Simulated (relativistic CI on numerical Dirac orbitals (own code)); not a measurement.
**Inner-shell lines of Er36+**

Computed by Dirac-Coulomb-Breit CI, orbitals from a KLI potential per configuration, model QED, valence Slater integrals scaled by 0.9 (own radial code, finite nucleus).

CI space (outside the closed core 1s2 2p6 3s2 3p6 3d10): 2s2 4s2 4p2, 2s 4s2 4p3, 2s 4s2 4p2 5p, 2s 4s 4p3 5p, 2s 4s 4p4, 2s2 4s 4p3. Levels of other configurations are missing.

The table holds the strongest lines. The upper levels have an inner-shell vacancy. Auger decay, open to those above the ionisation limit, is not computed, and radiative decays to configurations outside the model are missing too. Absolute energies can be off by a few tenths of a per cent, and at this charge the scaling can make term splittings too narrow, so close lines can change order. LS names give the leading component, which can be well under half, for lower levels too. Brackets number the levels in order of energy.

| λ (Å) | Upper | Lower | A (s⁻¹) | gA (s⁻¹) |
| --- | --- | --- | --- | --- |
| 1.28404 | 2s 4s2 4p3 5S°_2 [18] | 2s2 4s2 4p2 3P_2 [4] | 3.11e+13 | 1.55e+14 |
| 1.28384 | 2s 4s2 4p3 3S°_1 [19] | 2s2 4s2 4p2 3P_2 [4] | 6.65e+13 | 1.99e+14 |
| 1.28371 | 2s 4s2 4p3 3P°_2 [16] | 2s2 4s2 4p2 1D_2 [3] | 4.37e+13 | 2.18e+14 |
| 1.2836 | 2s 4s2 4p3 3P°_1 [23] | 2s2 4s2 4p2 1S_0 [5] | 6.30e+13 | 1.89e+14 |
| 1.28354 | 2s 4s2 4p3 1P°_1 [17] | 2s2 4s2 4p2 1D_2 [3] | 8.40e+13 | 2.52e+14 |
| 1.28339 | 2s 4s2 4p3 3D°_3 [20] | 2s2 4s2 4p2 3P_2 [4] | 6.00e+13 | 4.20e+14 |
| 1.28322 | 2s 4s2 4p3 1D°_2 [21] | 2s2 4s2 4p2 3P_2 [4] | 3.52e+13 | 1.76e+14 |
| 1.28321 | 2s 4s2 4p3 3P°_2 [16] | 2s2 4s2 4p2 3P_1 [2] | 4.47e+13 | 2.23e+14 |
| 1.27578 | 2s 4s2 4p3 1P°_1 [25] | 2s2 4s2 4p2 1S_0 [5] | 5.03e+13 | 1.51e+14 |
| 1.27569 | 2s 4s 4p4 5P_3 [26] | 2s2 4s 4p3 3P°_2 [6] | 3.71e+13 | 2.59e+14 |
| 1.27562 | 2s 4s2 4p3 5S°_2 [18] | 2s2 4s2 4p2 3P_1 [2] | 2.12e+13 | 1.06e+14 |
| 1.27551 | 2s 4s2 4p3 1P°_1 [17] | 2s2 4s2 4p2 3P_0 [1] | 9.84e+13 | 2.95e+14 |
| 1.27547 | 2s 4s2 4p3 3D°_3 [20] | 2s2 4s2 4p2 1D_2 [3] | 2.83e+13 | 1.98e+14 |
| 1.27542 | 2s 4s2 4p3 3S°_1 [19] | 2s2 4s2 4p2 3P_1 [2] | 1.19e+14 | 3.58e+14 |
| 1.2753 | 2s 4s2 4p3 1D°_2 [21] | 2s2 4s2 4p2 1D_2 [3] | 1.22e+14 | 6.10e+14 |
| 1.27507 | 2s 4s 4p4 3P_2 [27] | 2s2 4s 4p3 3P°_2 [6] | 1.09e+14 | 5.43e+14 |
| 1.27485 | 2s 4s2 4p3 3P°_2 [24] | 2s2 4s2 4p2 3P_2 [4] | 7.96e+13 | 3.98e+14 |
| 1.27471 | 2s 4s2 4p3 1P°_1 [25] | 2s2 4s2 4p2 3P_2 [4] | 1.18e+14 | 3.55e+14 |
| 1.27461 | 2s 4s2 4p3 3P°_1 [23] | 2s2 4s2 4p2 1D_2 [3] | 6.27e+13 | 1.88e+14 |
| 1.27374 | 2s 4s 4p4 3S_1 [28] | 2s2 4s 4p3 3P°_2 [6] | 6.56e+13 | 1.97e+14 |
| 1.19939 | 2s 4s 4p3 5p 5P_3 [75] | 2s2 4s 4p3 3P°_2 [6] | 2.31e+13 | 1.62e+14 |
| 1.19899 | 2s 4s2 4p2 5p 3D°_3 [50] | 2s2 4s2 4p2 1D_2 [3] | 2.46e+13 | 1.72e+14 |
| 1.1989 | 2s 4s2 4p2 5p 5D°_2 [48] | 2s2 4s2 4p2 3P_1 [2] | 2.04e+13 | 1.02e+14 |
| 1.19843 | 2s 4s2 4p2 5p 3D°_3 [69] | 2s2 4s2 4p2 3P_2 [4] | 2.55e+13 | 1.78e+14 |
| 1.19602 | 2s 4s 4p3 5p 5P_2 [93] | 2s2 4s 4p3 3P°_2 [6] | 2.03e+13 | 1.01e+14 |
| 1.19591 | 2s 4s 4p3 5p 5P_3 [94] | 2s2 4s 4p3 3P°_2 [6] | 3.51e+13 | 2.46e+14 |
| 1.19572 | 2s 4s 4p3 5p 5P_1 [95] | 2s2 4s 4p3 3P°_2 [6] | 4.00e+13 | 1.20e+14 |
| 1.1957 | 2s 4s2 4p2 5p 3D°_1 [45] | 2s2 4s2 4p2 3P_0 [1] | 4.28e+13 | 1.28e+14 |
| 1.1956 | 2s 4s2 4p2 5p 3D°_2 [56] | 2s2 4s2 4p2 3P_1 [2] | 4.17e+13 | 2.09e+14 |
| 1.19559 | 2s 4s2 4p2 5p 1F°_3 [62] | 2s2 4s2 4p2 1D_2 [3] | 3.93e+13 | 2.75e+14 |
| 1.19541 | 2s 4s2 4p2 5p 3P°_2 [83] | 2s2 4s2 4p2 3P_2 [4] | 3.10e+13 | 1.55e+14 |
| 1.19537 | 2s 4s2 4p2 5p 3D°_3 [84] | 2s2 4s2 4p2 3P_2 [4] | 3.21e+13 | 2.25e+14 |
| 1.19534 | 2s 4s 4p3 5p 3P_2 [97] | 2s2 4s 4p3 3P°_2 [6] | 1.93e+13 | 9.65e+13 |
| 1.19528 | 2s 4s2 4p2 5p 1D°_2 [65] | 2s2 4s2 4p2 1D_2 [3] | 2.73e+13 | 1.36e+14 |
| 1.19525 | 2s 4s2 4p2 5p 1P°_1 [91] | 2s2 4s2 4p2 1S_0 [5] | 4.21e+13 | 1.26e+14 |

Timing: the run behind this took 0.51 s on one thread (processor not recorded).
